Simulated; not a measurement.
W2+, configuration [Kr] 4d10 4f14 5s2 5p5.75 5d4.25 (fractional occupations, a model configuration).

Calculated with a radial shooting solver on a logarithmic mesh with Libxc functionals: scalar-relativistic Kohn-Sham, PBEsol, spin-polarised, spherical densities, finite nucleus; open shells are filled with parallel spins first (spin-orbit coupling, left out, can overturn this in heavy ions); Fermi nuclear charge, rms radius 5.3658 fm.

Energy parts (Ry):
total: -32268.2184
kinetic: 35538.9903
electron-nucleus: -79695.0138
Hartree: 12523.0598
exchange-correlation: -635.2547

Orbitals (lengths in bohr, moments of r in powers of bohr; r(90%) holds 90 % of the orbital's charge):
\begin{tabular}{lrrrr}
orbital & occ. & eigenvalue (Ry) & r(90%) & <r^4> \\ \hline
1s up & 1 & -5105.303 & 0.0334 & 5.825e-07 \\
1s down & 1 & -5105.302 & 0.0334 & 5.825e-07 \\
2s up & 1 & -882.2584 & 0.120 & 0.00008762 \\
2s down & 1 & -882.2432 & 0.120 & 0.00008762 \\
2p up & 3 & -772.0281 & 0.113 & 0.00006876 \\
2p down & 3 & -772.0152 & 0.113 & 0.00006876 \\
3s up & 1 & -204.1101 & 0.295 & 0.003223 \\
3s down & 1 & -204.1048 & 0.295 & 0.003223 \\
3p up & 3 & -171.4525 & 0.301 & 0.003466 \\
3p down & 3 & -171.4465 & 0.301 & 0.003465 \\
3d up & 5 & -133.8136 & 0.283 & 0.002678 \\
3d down & 5 & -133.8031 & 0.283 & 0.002678 \\
4s up & 1 & -43.05260 & 0.646 & 0.07566 \\
4s down & 1 & -43.03840 & 0.646 & 0.07564 \\
4p up & 3 & -32.33477 & 0.695 & 0.1009 \\
4p down & 3 & -32.32105 & 0.695 & 0.1008 \\
4d up & 5 & -18.73660 & 0.767 & 0.1487 \\
4d down & 5 & -18.71980 & 0.766 & 0.1480 \\
5s up & 1 & -7.08455 & 1.54 & 2.438 \\
5s down & 1 & -6.93633 & 1.52 & 2.356 \\
5p up & 3 & -4.46471 & 1.83 & 4.809 \\
5p down & 2.75 & -4.27063 & 1.81 & 4.630 \\
4f up & 7 & -3.67389 & 1.01 & 0.5265 \\
4f down & 7 & -3.63758 & 0.999 & 0.4900 \\
5d up & 4.25 & -1.57048 & 2.83 & 27.63 \\
6s up & 0 & -1.48472 & 3.92 & 101.6 \\
5d down & 0 & -1.32709 & 2.90 & 30.44 \\
6p up & 0 & -0.99000 & 4.95 & 254.4 \\
\end{tabular}

The highest occupied level is 5d up at -21.367 eV. Summed over all electrons, <r^2> = 41.87 bohr^2, which gives a Langevin (diamagnetic) susceptibility term of -33.2 x 10^-6 cm^3/mol. The electron density at the nucleus is 1.514e+06 e/bohr^3 (large components only). Spin moment in Bohr magnetons: 4.5. The density falls to 0.001 e/bohr^3 at r = 3.71 bohr. The spin density at the nucleus is -20.16 e/bohr^3 (1s -0.43, 2s -1.21, 3s 0.26, 4s 1.34, 5s -20.12).

The calculation behind this took 0.39 s (wall time) on one thread of Arm Neoverse N1. The host was shared with other jobs.
